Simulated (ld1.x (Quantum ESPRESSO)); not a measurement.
Building the RRKJ potential for thulium (LDA (PZ), scalar-relativistic).

The input file (ld1.x (Quantum ESPRESSO) 7.5):

```
&input
   title='Tm', zed=69., rel=1, dft='PZ', iswitch=3,
   config='[Xe] 4f13 5d0 6s2 6p0',
   nld=4, rlderiv=2.90, eminld=-6.0, emaxld=5.0, deld=0.02
 /
 &inputp
   pseudotype=2, tm=.false., rho0=0.005, lloc=0,
   nlcc=.true., rcore=0.70,
   file_pseudopw='Tm.UPF', file_wfcaegen='ae.wfc', file_wfcncgen='nc.wfc', file_beta='beta', file_chi='chi'
 /
4
5P  2  1   6.00   0.00  2.25  2.25  0.0
5D  3  2   0.00   0.00  2.65  2.65  0.0
4F  4  3  13.00   0.00  0.70  0.70  0.0
5S  1  0   2.00   0.00  2.15  2.15  0.0
 &test
   configts(1)='4f13 5s2 5p6 5d0 6s2 6p0'
 /
```

Command:

```bash
ld1.x < Tm.in > Tm.out
```

Resulting log (shortened: banner, matrices, multipoles, cross overlaps and the repeated all-electron block are left out):

```
[... start of the log left out ...]

      Wfc   5P  rcut= 2.261  Estimated cut-off energy=       35.87 Ry
      This function has    0 nodes for 0 < r <    2.261

      Wfc   5D  rcut= 2.627  Estimated cut-off energy=       33.43 Ry
      This function has    0 nodes for 0 < r <    2.627

      Wfc   4F  rcut= 0.698  Estimated cut-off energy=      602.39 Ry
      This function has    0 nodes for 0 < r <    0.698

     ------------------- End of pseudopotential generation -------------------

     Computing logarithmic derivative in   2.88540

       Warning: n=4, l=3 expected 0 nodes, found 1
       Setting wfc to zero for this iteration
       (This warning will only be printed once per wavefunction)

       Warning: n=1, l=0 expected 0 nodes, found 1
       Setting wfc to zero for this iteration
       (This warning will only be printed once per wavefunction)

       Warning: n=2, l=1 expected 0 nodes, found 1
       Setting wfc to zero for this iteration
       (This warning will only be printed once per wavefunction)

       Warning: n=2, l=0 expected 1 nodes, found 0
       Setting wfc to zero for this iteration
       (This warning will only be printed once per wavefunction)

 %%%%%%%%%%%%%%%%%%%%%%%%%%%%%%%%%%%%%%%%%%%%%%%%%%%%%%%%%%%%%%%%%%%%%%%%%%%%%%
     Error in routine run_pseudo (1):
     Errors in PS-KS equation
 %%%%%%%%%%%%%%%%%%%%%%%%%%%%%%%%%%%%%%%%%%%%%%%%%%%%%%%%%%%%%%%%%%%%%%%%%%%%%%

     stopping ...
```

The run stopped because the pseudo-atom solver did not find the valence states with the expected number of nodes, which is the usual sign of a ghost state.

The run took about 0.66 s on one core of a shared server CPU.
